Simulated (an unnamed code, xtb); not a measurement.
## Two isomers of C4H3ClF4

Structure I is `F[C@H](Cl)/C=C/C(F)(F)F`, a singlet and structure II is `FC(F)/C=C\C(F)(F)Cl`, a singlet. Both are isolated molecules in the gas phase, relaxed with B3LYP/def2-SVP, each in the lowest conformer that the search found.

Q: Estimate which is lower in electronic energy at CCSD(T)/def2-SVP + ΔMP2/def2-TZVPP, and by roughly how much.

A: The CCSD(T)/def2-SVP + ΔMP2/def2-TZVPP calculation puts structure I lower, by 0.383 eV.

Level by level:

| level | geometry | E(II) − E(I) (eV) | departure from the last row (eV) | job, with rough time for the two |
| --- | --- | --- | --- | --- |
| B3LYP/def2-SVP | B3LYP/def2-SVP | +0.401 | +0.018 | optimisation, 55 s |
| HF/def2-SVP | B3LYP/def2-SVP | +0.500 | +0.117 | part of the CCSD(T) run |
| MP2/def2-SVP | B3LYP/def2-SVP | +0.443 | +0.060 | part of the CCSD(T) run |
| CCSD(T)/def2-SVP | B3LYP/def2-SVP | +0.432 | +0.049 | single point |
| CCSD(T)/def2-SVP + ΔMP2/def2-TZVPP | B3LYP/def2-SVP | +0.383 |  | single point, 2.2 min |

As drawn, both hold the same kinds of bond in the same numbers.

None of the levels shown reverses the order. The largest departure from CCSD(T)/def2-SVP + ΔMP2/def2-TZVPP is that of HF/def2-SVP, 0.117 eV. Levels run at GFN2-xTB geometries aren't shown. The last row adds to CCSD(T) the change of the MP2 difference between the two basis sets, here −0.049 eV.

With thermal terms from frequencies at re-optimised GFN2-xTB minima (ideal gas, soft modes damped towards free rotors, one conformer each, 298.15 K, 1 atm): the zero-point term adds +0.002 eV; ΔH is +0.386 and ΔG +0.393 eV.

The correlated steps freeze 13 core orbitals. Mirror images aren't counted in ΔG. Programs: unnamed code, xtb 6.7.1; the last row on 4 threads of Arm Neoverse V1 on a shared host.
